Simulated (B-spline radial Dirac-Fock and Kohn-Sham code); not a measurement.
Auger decay of the N5 hole in Th⁶⁺

System: Th⁶⁺, [Xe] 4f14 5d10 6s2 6p4.

Level of theory: a relativistic independent-particle model: LDA orbitals of the hole state, radiative multipoles to third order, Auger rates from the Coulomb interaction with a continuum orbital, Dirac-Fock energies; a radial finite-basis atomic code. Kinetic energies are configuration averages from the vacuum level; the two-hole energies are estimated from single-hole states.

```
transition  kinetic energy (eV)  width (meV)  share (%)
   N5-N7O2                 7.61          823       14.7
   N5-N6O3                    –          106        1.9
   N5-N7O3                    –          780       13.9
   N5-N6O4                144.6         49.1        0.9
   N5-N6O5                151.7          712       12.7
   N5-N7O4                153.6          737       13.1
   N5-O2O3                    –         24.9        0.4
   N5-N7O5                161.1         1350       24.0
   N5-O1O5                201.3         93.6        1.7
   N5-N7P1                216.2          167        3.0
   N5-N7P2                237.4          103        1.8
   N5-N7P3                247.8          102        1.8
   N5-O2O5                263.8         76.9        1.4
   N5-O3O5                    –          104        1.8
   N5-O4O5                407.2          101        1.8
   N5-O5O5                414.5          114        2.0
```

A dash stands for an energy that rests on an unreliable hole state.

Coster-Kronig rates are the weakest part of this model and often come out 1.5 to 2.5 times too large. Channels within a few eV of threshold rest on estimated energies and may be closed in reality. The listed channels hold 97 % of the non-radiative rate. Summed by principal shells, of 5.61 eV in all: NNO 81.1 %, NOO 10.7 %, NNP 7.2 %, NOP 0.9 %.

Values without a named source are computed, but for edge energies of neutral atoms, which are taken from tables.
